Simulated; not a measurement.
Reactions of CH6NSb, SMILES `[CH3][SbH][NH2]`.

Computed with an electronic-structure code on PBE0-D4/def2-TZVP structures; ΔE is electronic, products minus reactants. CCSD(T)/CBS adds triple-zeta CCSD(T) − MP2 to the extrapolated MP2 energy (def2 sets, frozen cores). This one scheme is used for every species, atoms too. DFT in def2-TZVPP. Open shells (•) are unrestricted, without spin–orbit coupling. Spin–orbit coupling would lower the free atoms: a little for C. Elements past krypton have def2 core potentials. Bonds to Sb are less sure, by a few kJ/mol each and by 10 to 20 or more in all where they break to atoms, as the def2 sets lack core-valence functions. One conformer a species, not always the lowest.

| reaction | MP2/CBS(def2) (kJ/mol) | ωB97M-V (kJ/mol) | CCSD(T)/CBS(def2) (kJ/mol) |
| --- | --- | --- | --- |
| `[CH3][SbH][NH2]` + `O[SiH](F)[SiH3]` → `CO[SiH](F)[SiH3]` + `[NH2][SbH2]` | 96 | 77 | 86 |
| `[CH3][SbH][NH2]` + CH₃SH → `C[S][SbH][CH3]` + NH₃ | -75 | -64 | -69 |
| `[CH3][SbH][NH2]` + CH₃OH → `[NH2][SbH][CH2]O` + CH₄ | 5 | 4 | 5 |
| `[CH3][SbH][NH2]` → C• + 6 H• + N• + Sb• | 2825 | 2831 | 2839 |
| `[CH3][SbH][NH2]` + `CB(O)O` → `COB(C)O` + `[NH2][SbH2]` | 85 | 66 | 75 |
| `[CH3][SbH][NH2]` + H₂ → `[NH2][SbH2]` + CH₄ | -28 | -44 | -36 |
| `[CH3][SbH][NH2]` + H₂S → `[NH2][SbH][SH]` + CH₄ | -84 | -80 | -80 |
| `[CH3][SbH][NH2]` + `CCO` → `CC[O][SbH][CH3]` + NH₃ | -29 | -26 | -28 |

Largest T1 diagnostic: 0.013, for `[NH2][SbH][SH]`.

Wall times of runs on species here (2 to 14 atoms): PBE0-D4/def2-TZVPP single point (17 runs), 0.05 to 4.4 s each on 2 to 4 threads, plus one NVIDIA H100 GPU for one of the runs; PBE0-D4/def2-TZVP vibrational analysis (14 runs), 0.15 s to 5 min each on 2 to 4 threads. They ran on various AMD EPYC, Arm Neoverse and Intel Xeon processors (where recorded). Some hosts and some GPUs were shared with other jobs. The program was a development build.
